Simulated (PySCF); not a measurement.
CH₃BO, charge +1, doublet (typed; the unrestricted solution is spin-contaminated), at a GFN2-xTB geometry (a state made from the parent by changing its charge; the spin is typed, not shown lowest), with bond 5-6 at 1.25 times its length; HF/pcseg-1 in PySCF.

Here is a job for PySCF.
```python
from pyscf import gto, scf

mol = gto.Mole()
mol.atom = '''
    B    -1.21961572   -0.11677720   -0.41183083
    H    -1.80459620   -0.74642387    0.41794862
    H    -1.50198454    0.91246040   -0.94860716
    H    -1.63352169   -0.78347058   -1.31279656
    O     1.49270379    0.17736035    0.54584663
    C     0.19537852    0.00871234    0.05384089
'''
mol.basis = 'pcseg-1'
mol.charge = 1
mol.spin = 1
mol.verbose = 4
mol.build()

mf = scf.UHF(mol)
mf.kernel()
mo_i, mo_e, stable_i, stable_e = mf.stability(internal=True, external=True, return_status=True, nroots=6, tol=1e-6)
print('internally stable:', stable_i, ' externally stable:', stable_e)
if not stable_i:
    umf = mf.copy()
    umf.scf_summary = {}
    umf.kernel(umf.make_rdm1(mo_i, mf.mo_occ))
mf.analyze()
```

What the program printed (banner, timings and long lists left out):

```
PySCF version 2.14.0

[INPUT] verbose = 4
[INPUT] num. atoms = 6
[INPUT] num. electrons = 21
[INPUT] charge = 1
[INPUT] spin (= nelec alpha-beta = 2S) = 1
[INPUT] symmetry False subgroup None
[INPUT] Mole.unit = angstrom
[INPUT] Symbol           X                Y                Z      unit          X                Y                Z       unit  Magmom
[...]
nuclear repulsion = 51.4477909012161
number of shells = 15
number of NR pGTOs = 96
number of NR cGTOs = 57
basis = pcseg-1
ecp = {}

******** <class 'pyscf.scf.uhf.UHF'> ********
method = UHF
initial guess = minao
damping factor = 0
level_shift factor = 0
DIIS = <class 'pyscf.scf.diis.CDIIS'>
diis_start_cycle = 1
diis_space = 8
diis_damp = 0
SCF conv_tol = 1e-09
SCF conv_tol_grad = None
SCF max_cycles = 50
direct_scf = True
direct_scf_tol = 1e-13
number electrons alpha = 11  beta = 10
Set gradient conv threshold to 3.16228e-05
init E= -138.865601290284

cycle= 1 E= -138.304097179184  delta_E= 0.562  |g|= 0.628  |ddm|= 1.49
cycle= 2 E= -138.103448201509  delta_E= 0.201  |g|= 1.04  |ddm|= 1.04
cycle= 3 E= -138.550156229871  delta_E= -0.447  |g|= 0.0806  |ddm|= 0.596
cycle= 4 E= -138.55560527013  delta_E= -0.00545  |g|= 0.0319  |ddm|= 0.0967
cycle= 5 E= -138.557754516626  delta_E= -0.00215  |g|= 0.0217  |ddm|= 0.0559
cycle= 6 E= -138.559309340694  delta_E= -0.00155  |g|= 0.0224  |ddm|= 0.041
cycle= 7 E= -138.559033148051  delta_E= 0.000276  |g|= 0.0219  |ddm|= 0.00702
cycle= 8 E= -138.555126199469  delta_E= 0.00391  |g|= 0.017  |ddm|= 0.142
cycle= 9 E= -138.554610273827  delta_E= 0.000516  |g|= 0.0119  |ddm|= 0.0637
cycle= 10 E= -138.554774067212  delta_E= -0.000164  |g|= 0.00711  |ddm|= 0.0424
cycle= 11 E= -138.555071841569  delta_E= -0.000298  |g|= 0.00366  |ddm|= 0.0355
cycle= 12 E= -138.555150124922  delta_E= -7.83e-05  |g|= 0.00246  |ddm|= 0.0206
cycle= 13 E= -138.555173130831  delta_E= -2.3e-05  |g|= 0.00229  |ddm|= 0.00618
cycle= 14 E= -138.555210599884  delta_E= -3.75e-05  |g|= 0.00215  |ddm|= 0.0109
cycle= 15 E= -138.555270448191  delta_E= -5.98e-05  |g|= 0.00204  |ddm|= 0.0174
cycle= 16 E= -138.555319645738  delta_E= -4.92e-05  |g|= 0.00204  |ddm|= 0.0147
cycle= 17 E= -138.555421257246  delta_E= -0.000102  |g|= 0.00211  |ddm|= 0.0302
cycle= 18 E= -138.555306419656  delta_E= 0.000115  |g|= 0.00234  |ddm|= 0.0337
cycle= 19 E= -138.555393077239  delta_E= -8.67e-05  |g|= 0.00261  |ddm|= 0.026
cycle= 20 E= -138.555361552099  delta_E= 3.15e-05  |g|= 0.0025  |ddm|= 0.00979
cycle= 21 E= -138.555193161035  delta_E= 0.000168  |g|= 0.00332  |ddm|= 0.049
cycle= 22 E= -138.556726184109  delta_E= -0.00153  |g|= 0.0271  |ddm|= 0.362
cycle= 23 E= -138.556727465089  delta_E= -1.28e-06  |g|= 0.0268  |ddm|= 0.0153
cycle= 24 E= -138.556564505639  delta_E= 0.000163  |g|= 0.0232  |ddm|= 0.0205
cycle= 25 E= -138.556540722846  delta_E= 2.38e-05  |g|= 0.0279  |ddm|= 0.0526
cycle= 26 E= -138.555267175054  delta_E= 0.00127  |g|= 0.00393  |ddm|= 0.396
cycle= 27 E= -138.555169912262  delta_E= 9.73e-05  |g|= 0.00633  |ddm|= 0.038
cycle= 28 E= -138.555026572658  delta_E= 0.000143  |g|= 0.00316  |ddm|= 0.0283
cycle= 29 E= -138.555343346271  delta_E= -0.000317  |g|= 0.00353  |ddm|= 0.0809
cycle= 30 E= -138.555794460168  delta_E= -0.000451  |g|= 0.00327  |ddm|= 0.13
cycle= 31 E= -138.555812036874  delta_E= -1.76e-05  |g|= 0.00404  |ddm|= 0.00562
cycle= 32 E= -138.555625070273  delta_E= 0.000187  |g|= 0.00408  |ddm|= 0.0505
cycle= 33 E= -138.555796369349  delta_E= -0.000171  |g|= 0.0037  |ddm|= 0.0466
cycle= 34 E= -138.556419987172  delta_E= -0.000624  |g|= 0.019  |ddm|= 0.159
cycle= 35 E= -138.556011191732  delta_E= 0.000409  |g|= 0.00914  |ddm|= 0.106
cycle= 36 E= -138.556749015871  delta_E= -0.000738  |g|= 0.0266  |ddm|= 0.164
cycle= 37 E= -138.555023956526  delta_E= 0.00173  |g|= 0.00328  |ddm|= 0.422
cycle= 38 E= -138.556213326338  delta_E= -0.00119  |g|= 0.0118  |ddm|= 0.314
cycle= 39 E= -138.556204849696  delta_E= 8.48e-06  |g|= 0.0141  |ddm|= 0.0239
cycle= 40 E= -138.555897902606  delta_E= 0.000307  |g|= 0.00393  |ddm|= 0.0889
cycle= 41 E= -138.553880316778  delta_E= 0.00202  |g|= 0.0427  |ddm|= 0.378
cycle= 42 E= -138.554931849819  delta_E= -0.00105  |g|= 0.0397  |ddm|= 0.0374
cycle= 43 E= -138.556179366594  delta_E= -0.00125  |g|= 0.00837  |ddm|= 0.223
cycle= 44 E= -138.555981533619  delta_E= 0.000198  |g|= 0.0233  |ddm|= 0.097
cycle= 45 E= -138.555881854657  delta_E= 9.97e-05  |g|= 0.0205  |ddm|= 0.016
cycle= 46 E= -138.556116797439  delta_E= -0.000235  |g|= 0.00392  |ddm|= 0.173
cycle= 47 E= -138.556183457856  delta_E= -6.67e-05  |g|= 0.000813  |ddm|= 0.039
cycle= 48 E= -138.556190809317  delta_E= -7.35e-06  |g|= 0.000266  |ddm|= 0.0205
cycle= 49 E= -138.556189813985  delta_E= 9.95e-07  |g|= 0.000406  |ddm|= 0.0102
cycle= 50 E= -138.55619123664  delta_E= -1.42e-06  |g|= 8.11e-05  |ddm|= 0.00796
SCF not converged.
SCF energy = -138.55619123664 after 50 cycles  <S^2> = 0.97520913  2S+1 = 2.2137833
uhf_internal: lowest eigs of H = [-0.17598378  0.00678506  0.06237961  0.13018774  0.22929428  0.26517325]
<class 'pyscf.scf.uhf.UHF'> wavefunction has an internal instability
uhf_real2complex: lowest eigs of H = [0.0412378  0.09598809 0.12764088 0.16400007 0.18820895 0.20104745]
<class 'pyscf.scf.uhf.UHF'> wavefunction is stable in the real -> complex stability analysis
uhf_external: lowest eigs of H = [-6.88341611e-02 -5.41930600e-02  1.71584425e-05  2.11763914e-02
  7.62403847e-02  1.13714679e-01]
<class 'pyscf.scf.uhf.UHF'> wavefunction has an UHF/UKS -> GHF/GKS instability
internally stable: False  externally stable: False

******** <class 'pyscf.scf.uhf.UHF'> ********
method = UHF
initial guess = minao
damping factor = 0
level_shift factor = 0
DIIS = <class 'pyscf.scf.diis.CDIIS'>
diis_start_cycle = 1
diis_space = 8
diis_damp = 0
SCF conv_tol = 1e-09
SCF conv_tol_grad = None
SCF max_cycles = 50
direct_scf = True
direct_scf_tol = 1e-13
number electrons alpha = 11  beta = 10
Set gradient conv threshold to 3.16228e-05
init E= -138.564537454768
cycle= 1 E= -138.586471721123  delta_E= -0.0219  |g|= 0.0613  |ddm|= 0.172
cycle= 2 E= -138.589929059579  delta_E= -0.00346  |g|= 0.0403  |ddm|= 0.0775
cycle= 3 E= -138.590935538549  delta_E= -0.00101  |g|= 0.0167  |ddm|= 0.0325
cycle= 4 E= -138.591527433505  delta_E= -0.000592  |g|= 0.00629  |ddm|= 0.0366
cycle= 5 E= -138.591637395782  delta_E= -0.00011  |g|= 0.00314  |ddm|= 0.0176
cycle= 6 E= -138.591664175881  delta_E= -2.68e-05  |g|= 0.00171  |ddm|= 0.00788
cycle= 7 E= -138.591677013402  delta_E= -1.28e-05  |g|= 0.000883  |ddm|= 0.00671
cycle= 8 E= -138.591681351817  delta_E= -4.34e-06  |g|= 0.000448  |ddm|= 0.00477
cycle= 9 E= -138.591682333608  delta_E= -9.82e-07  |g|= 0.000222  |ddm|= 0.00202
cycle= 10 E= -138.591682581326  delta_E= -2.48e-07  |g|= 6.25e-05  |ddm|= 0.00129
cycle= 11 E= -138.591682592587  delta_E= -1.13e-08  |g|= 2.98e-05  |ddm|= 0.000218
cycle= 12 E= -138.591682595194  delta_E= -2.61e-09  |g|= 1.58e-05  |ddm|= 8.06e-05
cycle= 13 E= -138.591682596133  delta_E= -9.39e-10  |g|= 8.28e-06  |ddm|= 5.37e-05
Extra cycle  E= -138.591682596248  delta_E= -1.16e-10  |g|= 6.1e-06  |ddm|= 1.08e-05
converged SCF energy = -138.591682596248  <S^2> = 1.3656101  2S+1 = 2.5421331
**** SCF Summaries ****
Total Energy =                        -138.556191236639592
Nuclear Repulsion Energy =              51.447790901216116
One-electron Energy =                 -283.626315018103469
Two-electron Energy =                   93.622332880247782
Two-electron Coulomb Energy =          111.332471123672335
DFT Exchange-Correlation Energy =      -17.710138243424552
**** MO energy ****
                             alpha | beta                alpha | beta
[...]
To work with the spin densities directly, `use mulliken_meta_spin()` only printing them here.

 ** Mulliken spin pop alpha/beta on meta-lowdin orthogonal AOs **
 ** Mulliken Spin Density (per AO)  **
spin_pop of  0 B 1s       -0.00001
spin_pop of  0 B 2s       -0.00942
spin_pop of  0 B 3s        0.00086
spin_pop of  0 B 2px       0.03293
spin_pop of  0 B 2py       0.16082
spin_pop of  0 B 2pz       0.20204
spin_pop of  0 B 3px       0.00146
spin_pop of  0 B 3py       0.00538
spin_pop of  0 B 3pz       0.00581
spin_pop of  0 B 3dxy     -0.00008
spin_pop of  0 B 3dyz      0.00084
spin_pop of  0 B 3dz^2     0.00054
spin_pop of  0 B 3dxz     -0.00004
spin_pop of  0 B 3dx2-y2    0.00063
spin_pop of  1 H 1s        0.12175
spin_pop of  1 H 2s        0.00155
spin_pop of  1 H 2px       0.00011
spin_pop of  1 H 2py       0.00062
spin_pop of  1 H 2pz      -0.00019
spin_pop of  2 H 1s        0.12175
spin_pop of  2 H 2s        0.00155
spin_pop of  2 H 2px       0.00000
spin_pop of  2 H 2py      -0.00004
spin_pop of  2 H 2pz       0.00058
spin_pop of  3 H 1s        0.31367
spin_pop of  3 H 2s        0.00482
spin_pop of  3 H 2px       0.00070
spin_pop of  3 H 2py       0.00019
spin_pop of  3 H 2pz       0.00058
spin_pop of  4 O 1s        0.00000
spin_pop of  4 O 2s       -0.00388
spin_pop of  4 O 3s        0.00011
spin_pop of  4 O 2px      -0.02988
spin_pop of  4 O 2py      -0.14272
spin_pop of  4 O 2pz      -0.05413
spin_pop of  4 O 3px      -0.00023
spin_pop of  4 O 3py       0.00022
spin_pop of  4 O 3pz       0.00014
spin_pop of  4 O 3dxy      0.00020
spin_pop of  4 O 3dyz     -0.00001
spin_pop of  4 O 3dz^2     0.00003
spin_pop of  4 O 3dxz      0.00004
spin_pop of  4 O 3dx2-y2   -0.00012
spin_pop of  5 C 1s       -0.00000
spin_pop of  5 C 2s        0.02292
spin_pop of  5 C 3s        0.00000
spin_pop of  5 C 2px      -0.01907
spin_pop of  5 C 2py       0.15384
spin_pop of  5 C 2pz       0.10122
spin_pop of  5 C 3px       0.00005
spin_pop of  5 C 3py       0.00081
spin_pop of  5 C 3pz       0.00076
spin_pop of  5 C 3dxy      0.00039
spin_pop of  5 C 3dyz     -0.00003
spin_pop of  5 C 3dz^2     0.00001
spin_pop of  5 C 3dxz      0.00035
spin_pop of  5 C 3dx2-y2   -0.00048
 ** Mulliken Spin Density (per atom)  **
spin density of  0 B =      0.40177
spin density of  1 H =      0.12385
spin density of  2 H =      0.12385
spin density of  3 H =      0.31997
spin density of  4 O =     -0.23021
spin density of  5 C =      0.26077
 ** Mulliken pop alpha/beta on meta-lowdin orthogonal AOs **
 ** Mulliken pop       alpha | beta **
In total            11.00000 | 10.00000
 ** Mulliken atomic charges   ( Nelec_alpha | Nelec_beta ) **
charge of  0B =     -0.21576  (     2.80876      2.40700 )
charge of  1H =      0.17565  (     0.47410      0.35025 )
charge of  2H =      0.17565  (     0.47410      0.35025 )
charge of  3H =      0.29270  (     0.51363      0.19367 )
charge of  4O =     -0.11327  (     3.94153      4.17174 )
charge of  5C =      0.68503  (     2.78787      2.52710 )

WARN: System has nonzero charge 1; the dipole moment is origin-dependent.
Location of origin: [0. 0. 0.]

Dipole moment(X, Y, Z, Debye): -3.98825, -0.81892, -1.87727
```

The run did not converge; its last values are not results.
